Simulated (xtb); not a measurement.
Se(F)(SMe) (CH₃FSSe), SMILES CS[Se]F. All values are semi-empirical tight-binding results from xtb (GFN2-xTB unless named), good for trends rather than for accurate numbers. The structure is a stationary point at GFN2-xTB. One conformer was computed; it need not be the lowest.

Computed properties:
| Property | Value |
|---|---|
| orbital gap | 2.87 eV |
| zero-point energy | 24.8 kcal/mol |
| G − E(el) at 298.15 K (modified RRHO) | 5.1 kcal/mol |
| static polarisability (D4 model) | 64.0 bohr³ |
| solvation energy, GFN2-xTB/ALPB(water) | -2.3 kcal/mol |
| solvation energy, GFN2-xTB/ALPB(acetone) | -5.4 kcal/mol |
